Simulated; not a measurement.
Cr0.75+, configuration [Ar] 3d(up 2.5, down 2.5) 4s(up 0.25, down 0) (fractional occupations, a model configuration). All-electron calculation, non-relativistic Kohn-Sham, SCAN, spin-polarised, spherical densities, point nucleus; meta-GGA in the generalised Kohn-Sham scheme. Program: a radial shooting solver on a logarithmic mesh with Libxc functionals.

Normalised radial functions P(r) = r R(r), r in bohr:

```
   r/bohr * 3s up, o 4s up (the largest magnitude, 1.17, reaches the edge; | marks zero, & curves that meet)
 0.006136                             |o *
  0.00703                             |o *
 0.008054                             |o  *
 0.009227                             |o  *
  0.01057                             |o   *
  0.01211                             |o   *
  0.01388                             | o   *
   0.0159                             | o   *
  0.01821                             | o    *
  0.02087                             | o    *
  0.02391                             | o     *
  0.02739                             | o     *
  0.03138                             | o     *
  0.03595                             | o     *
  0.04119                             | o     *
  0.04719                             | o    *
  0.05363                             | o   *
  0.06145                             |o   *
   0.0704                             |o *
  0.08065                             o*
   0.0924                           * o
   0.1059                         *  o|
   0.1213                      *    o |
    0.139                   *      o  |
   0.1592                 *        o  |
   0.1824               *         o   |
    0.209               *         o   |
   0.2394                *         o  |
   0.2743                   *      o  |
   0.3142                       *    o|
     0.36                             &
   0.4125                             | o   *
   0.4688                             |   o       *
   0.5371                             |    o             *
   0.6153                             |     o                *
    0.705                             |     o                   *
   0.8077                             |    o                     *
   0.9253                             |   o                    *
     1.06                             |o                    *
    1.215                           o |                 *
    1.392                        o    |            *
    1.594                     o       |        *
    1.826                  o          |     *
    2.093                o            |  *
    2.397               o             | *
    2.747               o             |*
    3.147               o             *
    3.605                 o           *
    4.098                   o         *
    4.695                     o       *
    5.378                       o     *
    6.162                         o   *
     7.06                           o *
    8.088                            o*
    9.266                            o*
    10.62                             &
```

3s up: eigenvalue -80.512 eV, 2 radial nodes at r = 0.0844, 0.364 bohr, <r> = 0.911 bohr, 90 % of the charge inside 1.36 bohr. 4s up: eigenvalue -8.189 eV, 3 radial nodes at r = 0.0841, 0.354, 1.13 bohr, <r> = 3.19 bohr, 90 % of the charge inside 4.78 bohr.

The calculation behind this needed 0.2 s on one thread (processor not recorded).
